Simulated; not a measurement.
## 1,1-elimination that frees a divalent centre

Start structure (Si2H4F2, closed shell), relaxed at PBE0-D4/def2-TZVP:

Si1  (-0.747, -0.718, 0.607)
Si2  (0.707, 0.651, -0.616)
H3  (1.034, 0.189, -1.986)
F4  (0.081, 2.110, -0.746)
F5  (2.083, 0.803, 0.173)
H6  (-0.988, -0.132, 1.950)
H7  (-2.033, -0.836, -0.129)
H8  (-0.138, -2.067, 0.748)
(Å)

The step: Si₂H₄F₂ ([F][SiH]([F])[SiH3]) → SiF₂ + SiH₄; bonds formed: Si1–H3; bonds broken: Si1–Si2, Si2–H3. Basis: def2-TZVPP and def2-QZVPP; cores frozen in the correlated methods. Extrapolation: Hartree–Fock as exp(−7.88 √X), correlation as X^−2.97. Energies below are by CCSD(T) at an estimated basis limit (MP2 extrapolated from triple and quadruple zeta, plus CCSD(T) − MP2 in triple zeta).

Question: What are the electronic barrier and the energy of the step, from the start structure to the end structure? (An estimate is asked for; the value comes from the calculation.)

Answer: Computed: Barrier 242.6 kJ/mol; step energy 126.8 kJ/mol (uphill); reverse barrier, their difference, 115.8 kJ/mol. Barrier and step energy count from the start structure, the reverse barrier from the end structure.

The saddle point: One imaginary mode of 511i cm⁻¹.
| pair | start (Å) | saddle (Å) | end (Å) |
| --- | --- | --- | --- |
| Si1–H3 | 3.27 | 1.73 | 1.49 |
| Si1–Si2 | 2.34 | 2.35 | 3.46 |
| Si2–H3 | 1.48 | 1.74 | 2.66 |

Zero-point energy (harmonic, PBE0-D4): ZPE is 103.6 kJ/mol at the start and 99.5 kJ/mol at the saddle, so the barrier goes from 242.6 to 238.5 kJ/mol.

First-order rate constant out of the start structure at 298 K by transition-state theory, with harmonic vibrational free energies alone and no tunnelling: ΔA‡ = 240.7 kJ/mol, so k = (kB T/h) exp(−ΔA‡/kB T) ≈ 10^-29 s⁻¹ (an order of magnitude at best: rotation, the number of equivalent paths and anharmonicity are left out).

The T1 diagnostic stays at or below 0.014. The restricted Hartree–Fock reference is unstable towards an unrestricted one at one or more of these structures.

Losses and insertions of silylenes and their heavier kin drive the gas-phase chemistry of silicon and germanium vapour deposition.

Labels in which every atom is bracketed show which atoms are joined, not bond orders.

For scale, one of the runs: CCSD(T)/def2-TZVPP, 202 basis functions, launched by `dft run in.yaml --threads 4 --pin off --events-out ev --progress --plain --max-ram 9574MiB`. Hardware: 4 CPU threads of an Arm Neoverse V2, shared host. Wall time 31 s; peak host memory 2.5 GiB.
